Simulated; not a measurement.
Bond length: PBE against PBE0 for 6 species with Al–O bonds (Å; each level at its own relaxed geometries; where no basis is named, def2-TZVP; correlated levels with the program's default frozen cores; DFT functionals carry a dispersion term only where D3 is named).

```csv
species,quantity,PBE,MP2,PBE0,PBE − PBE0
"Al2H4O2 (SMILES [OH][AlH][O][AlH2]), singlet",mean Al–O bond,1.702,1.695,1.685,+0.017
"AlF(OH)2, singlet",mean Al–O bond,1.701,1.692,1.682,+0.019
"C2H5AlO (SMILES C=[CH][AlH][OH]), singlet",mean Al–O bond,1.719,1.708,1.700,+0.019
"AlCl(OH)2, singlet",mean Al–O bond,1.702,1.691,1.683,+0.019
"C2H7AlO (SMILES CC[O][AlH2]), singlet",mean Al–O bond,1.706,1.698,1.687,+0.020
"AlCl2(OH), singlet",mean Al–O bond,1.697,1.685,1.677,+0.020
```

Over these rows PBE lies above PBE0 in 6 and below it in 0. Mean signed difference +0.019 Å (median +0.019), mean absolute 0.019 Å. Range: +0.017 (Al2H4O2 (SMILES [OH][AlH][O][AlH2]), singlet) to +0.020 (C2H7AlO (SMILES CC[O][AlH2]), singlet); nearest: Al2H4O2 (SMILES [OH][AlH][O][AlH2]), singlet.

PBE0 is itself an approximate functional, so these are differences between two approximations. How the rows were picked: each rests on the lowest structure that PBE0 found for a species, here main-group singlets alone whose bonds of this kind lie within 0.06 Å of each other, and only if it has the bonds drawn (isomer and cluster sets apart). 18 such values of this class stand on points that pass the checks (modes over 15 cm⁻¹, clear bonding, no singlet with degenerate open orbitals and, where defined, T1 under 0.022 for singlets or 0.03 for open shells and <S²> within 0.1 of the pure value); species with a large T1 in CCSD(T) are not taken. For 15 of them PBE reaches like points (same bonds, angles within 12°, torsions within 30°, angle sums at three-coordinate atoms within 8°) that pass too; the other 3 are left out, so the spread may be understated. These 6, one a species, are a random draw from those not tabulated elsewhere. Differences are taken before rounding.

All six species were run as closed-shell singlets, with the multiplicity held at 1.
